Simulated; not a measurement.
Values are calculated unless marked as measured or tabulated.
Kinetic energies: the exact non-interacting value of the Kohn-Sham orbitals and orbital-free approximations, as 100 (|E| - |E exact|)/|E exact|, negative where the magnitude is too small. Species: Xe [Xe]; Mc [Rn] 5f14 6d10 7s2 7p3; Co16+ [Ne] 3s1; Zn [Ar] 3d10 4s2; Ge3+ [Ar] 3d10 4s1. Code: a radial shooting solver on a logarithmic mesh with Libxc functionals. Model: non-relativistic Kohn-Sham, PBE, spin-polarised, spherical densities, point nucleus. Every spin shell is full or empty, so the densities are truly spherical. Functionals are evaluated on that one density, not self-consistently.

functional,Xe,Mc,Co16+,Zn,Ge3+
exact (hartree),7231.63,43582.6,1256.48,1777.93,2073.26
Thomas-Fermi,-5.19,-4.10,-6.65,-6.35,-6.18
TF + vW,+35.33,+27.22,+50.90,+43.00,+42.17
TF + vW/9,-0.68,-0.62,-0.25,-0.87,-0.81
TF + vW/5,+2.92,+2.16,+4.86,+3.52,+3.49
LC94,+0.06,+0.04,+0.42,-0.10,-0.05
APBEK,+0.10,+0.05,+0.52,-0.01,+0.04
Perdew 92,-0.68,-0.62,-0.24,-0.86,-0.80
Thakkar,-0.61,-0.87,+0.12,-0.55,-0.52
DePristo-Kress,-0.12,-0.21,+0.39,-0.19,-0.14

Time and hardware: 5 timed runs behind this took 0.17 to 0.6 s of wall time each (median 0.31 s), on one thread (processor not recorded).
